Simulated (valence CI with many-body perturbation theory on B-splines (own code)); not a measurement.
**Rn XLVII in three bases**

Calculated by valence CI with perturbative core correlation (CI+MBPT): four valence electrons over a frozen Dirac-Fock core [Kr], radial functions for each j: 7 s, 7 p, 8 d, 6 f, 4 g, 1 h, with the one-electron correlation potential Σ1, the two-electron term Σ2, the three-electron term Σ3, Breit, model QED; selected CI, second order for the rest, scaled by the run's own slope (own B-spline code, finite nucleus).

The last digits are not significant, and no measured levels were compared; by estimate large intervals hold to a few tenths of a per cent, small ones and those within an open d or f shell to about a per cent. Only levels of the ground parity were solved; by the run's estimate the other parity begins above the list, which can be wrong where configurations are misplaced.

The reference run has the lowest level (4d3/2^4) J=0 and an ionisation energy of 2469.22 eV. Its largest variational space holds 18513 state functions.

Levels are named by their leading jj configuration (3d3/2^4 stands for four electrons in 3d with j = 3/2), which in mixed levels can hold well under half, so a name can repeat and another be missing. Letters in brackets count levels of one name in rising energy.

Changed runs:
A. basis 6 s, 6 p, 5 d, 5 f, 1 g
B. basis 5 s, 5 p, 4 d, 4 f

Excitation energies of the reference run in cm⁻¹, and shifts in cm⁻¹:

| Level | Reference | A | B |
| --- | --- | --- | --- |
| (4d3/2^3 4d5/2) J=1 | 292672 | -251 | -520 |
| (4d3/2^3 4d5/2) J=4 | 342546 | -24 | +243 |
| (4d3/2^3 4d5/2) J=2 | 352599 | -105 | +309 |
| (4d3/2^3 4d5/2) J=3 | 364764 | -66 | +437 |
| (4d3/2^2 4d5/2^2) J=0 [a] | 620059 | -275 | -623 |
| (4d3/2^2 4d5/2^2) J=2 [a] | 620474 | -283 | -301 |
| (4d3/2^2 4d5/2^2) J=4 [a] | 634058 | -245 | -288 |
| (4d3/2^2 4d5/2^2) J=3 [a] | 638865 | -287 | -238 |
| (4d3/2^2 4d5/2^2) J=5 | 656681 | -141 | +151 |
| (4d3/2^2 4d5/2^2) J=6 | 670988 | -51 | +413 |
| (4d3/2^2 4d5/2^2) J=1 | 673308 | -142 | +369 |
| (4d3/2^2 4d5/2^2) J=3 [b] | 685385 | -77 | +641 |
| Ionisation energy (eV) | 2469.22 | -0.07 | -0.15 |

Cost: 3 timed runs behind this needed 21 to 35 s of wall time each, on one thread of Intel Xeon 6975P-C (Granite Rapids). The hosts were shared with other jobs.
